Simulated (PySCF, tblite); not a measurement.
Isomers of C5H8ClFSi, one GFN2-xTB conformer each. Single-point energies are computed at PBE0/pcSseg-1 (PySCF, gas phase, no added dispersion term), electronic only.

```tsv
SMILES	GFN2-xTB relative energy (kJ/mol)
F[C@@H]1C=CCC[Si@@H]1Cl	0.0
C=C1C[Si@@H](CCl)[C@H]1F	217.5
FC[C@H]1C=C1[SiH2]CCl	297.1
```

Conformers: `[F:1][C@@H:2]1[CH:3]=[CH:4][CH2:5][CH2:6][Si@@H:7]1[Cl:8]` with F1–C2–C3–C4 -173°, C3–C4–C5–C6 58°, C4–C5–C6–Si7 -54°, C5–C6–Si7–Cl8 127°; `[CH2:1]=[C:2]1[CH2:3][Si@@H:4]([CH2:5][Cl:6])[C@H:7]1[F:8]` with C3–Si4–C5–Cl6 -83°, C1–C2–C3–Si4 162°, C2–C3–Si4–C5 -98°, C3–Si4–C7–F8 -128°, C1–C2–C7–Si4 -162°; `[F:1][CH2:2][C@H:3]1[CH:4]=[C:5]1[SiH2:6][CH2:7][Cl:8]` with F1–C2–C3–C4 -143°, C4–C5–Si6–C7 113°, C5–Si6–C7–Cl8 -66°.

Problem. What does PBE0/pcSseg-1 give for the same structures?

Solution. 
```csv
SMILES,PBE0/pcSseg-1 E (Eh),PBE0/pcSseg-1 (kJ/mol),GFN2-xTB (kJ/mol),point group
F[C@@H]1C=CCC[Si@@H]1Cl,-1044.24579,0.0,0.0,C1
C=C1C[Si@@H](CCl)[C@H]1F,-1044.16730,206.1,217.5,C1
FC[C@H]1C=C1[SiH2]CCl,-1044.12863,307.6,297.1,C1
```

Both levels put the same isomer lowest; measured from each level's own lowest isomer, the values differ by up to 11.4 kJ/mol (C=C1C[Si@@H](CCl)[C@H]1F: 217.5 against 206.1). As drawn, the highest has a three-membered ring, which the lowest lacks.

Problem. Which frontier levels, dipoles and rotational constants go with these structures?

Solution. 
```json
{"SMILES": "F[C@@H]1C=CCC[Si@@H]1Cl", "HOMO (eV, PBE0/pcSseg-1)": "-7.22", "LUMO (eV)": "-0.04", "dipole (D)": "3.15", "A, B, C (MHz)": "1817, 1277, 910.6"}
{"SMILES": "C=C1C[Si@@H](CCl)[C@H]1F", "HOMO (eV, PBE0/pcSseg-1)": "-7.37", "LUMO (eV)": "-0.61", "dipole (D)": "1.27", "A, B, C (MHz)": "2677, 756.3, 677.9"}
{"SMILES": "FC[C@H]1C=C1[SiH2]CCl", "HOMO (eV, PBE0/pcSseg-1)": "-7.58", "LUMO (eV)": "-0.93", "dipole (D)": "1.95", "A, B, C (MHz)": "1624, 1033, 813.1"}
```

Problem. What happens when harmonic zero-point energies from GFN2-xTB frequencies are added?

Solution. 
```tsv
SMILES	ZPE (kJ/mol)	electronic (kJ/mol)	with ZPE (kJ/mol)
F[C@@H]1C=CCC[Si@@H]1Cl	307.2	0.0	0.0
C=C1C[Si@@H](CCl)[C@H]1F	297.3	206.1	196.2
FC[C@H]1C=C1[SiH2]CCl	289.4	307.6	289.9
```

The zero-point energies span 17.8 kJ/mol. The order is unchanged.

Wall-clock times with 16 atoms in the input: PBE0/pcSseg-1 NMR shielding in PySCF (3 runs), 58 s to 2.2 min each. They ran on one thread of Arm Neoverse N1 or Intel Xeon at 2.5 GHz. The times give a sense of scale. The hosts were shared with other jobs.
